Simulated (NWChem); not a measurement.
|  | SMILES | formula | geometry optimised at |
|---|---|---|---|
| A | C=C(F)CC | C4H7F | PBE0/def2-SVP |
| B | C=C1CNC1 | C4H7N | B3LYP/6-31G* (spherical d) |
| C | O=C1COC=N1 | C3H3NO2 | B3LYP/6-31G* (spherical d) |
| D | C=C/N=C/C | C4H7N | B3LYP/6-31G* (spherical d) |

Question: Rank by dipole moment, lowest first, as NWChem gives it at Hartree-Fock/def2-TZVP. Flexible species stand in one conformer each, which need not be the lowest.

Answer: B (1.39 D), A (1.67 D), D (2.07 D), C (4.40 D)
